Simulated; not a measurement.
All-electron atom: At4+ in [Hg] 6p1. Calculated with a radial shooting solver on a logarithmic mesh with Libxc functionals: Dirac Kohn-Sham, BLYP, spin-unpolarised, spherical densities, finite nucleus; open shells fill j = l - 1/2 first; Fermi nuclear charge, rms radius 5.5391 fm.

Spin-orbit splittings of the eigenvalues, e(l+1/2) - e(l-1/2), with zeta = 2 splitting/(2l+1) and mean radii in bohr:

shell,occ.,splitting (eV),zeta (eV),<r> j=l-1/2,<r> j=l+1/2
2p,6,2600,1734,0.05196,0.06125
3p,6,586.2,390.8,0.1559,0.1728
3d,10,123.3,49.32,0.1498,0.1548
4p,6,146.4,97.62,0.3632,0.3983
4d,10,27.31,10.92,0.4000,0.4110
4f,14,6.498,1.857,0.4148,0.4207
5p,6,29.96,19.97,0.8337,0.9188
5d,10,3.993,1.597,1.091,1.125
5f,0,0.1688,0.04822,2.354,2.385
6p,1,4.593,3.062,2.048,2.244

Timing: the calculation behind this needed 0.19 s on one thread (processor not recorded).
